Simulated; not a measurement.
## C2H6AlInO: where a starting geometry ends

The starting geometry of this gas-phase singlet was optimised with GFN2-xTB.

```xyz
11

C    -0.8238    0.6362    0.6771
C    -1.9141    0.8666    1.3563
Al    1.2729    0.6484    0.5308
In   -0.8432    0.5592   -1.6789
O     1.3440   -0.1996   -0.9746
H     2.0060   -0.6865   -1.4593
H    -2.9093    1.0377    0.9534
H     1.5800    2.1680    0.2463
H    -1.8579    0.8832    2.4384
H    -0.4160    0.2420   -3.4938
H     1.9294   -0.1441    1.6834
```

Task: Predict what becomes of its bonds when it is optimised with B3LYP-D3(BJ)/def2-SVP.

Result: A new bond forms, giving a structure given below by its coordinates. Contacts that close: In4–O5 (2.42 → 2.18 Å).

The energy falls by 0.77 eV over 14 steps:

```
step  E − E(last) (eV)
   1             0.767
   2             0.374
   4             0.227
   5             0.074
   7             0.016
   8             0.005
  10             0.001
  11             0.000
  13             0.000
  14             0.000
```

Final geometry (Å):

```csv
atom,x (Å),y (Å),z (Å)
C,-0.7762,0.7125,0.4635
C,-1.8660,0.9811,1.1946
Al,1.2469,0.6372,0.6954
In,-0.7864,0.1581,-1.6161
O,1.3404,0.1426,-1.1276
H,2.1396,-0.0467,-1.6317
H,-2.9032,0.9562,0.8381
H,1.9335,2.0695,0.8879
H,-1.7560,1.2564,2.2551
H,-0.9582,-0.2736,-3.2789
H,1.7537,-0.5823,1.5987
```

Frequencies at the end are all real (lowest 73 cm⁻¹). Atoms past krypton carry core potentials, without spin–orbit terms. Run with an electronic-structure code, 27 s on 2 threads of Intel(R) Xeon(R) 6975P-C (Granite Rapids) (shared host).
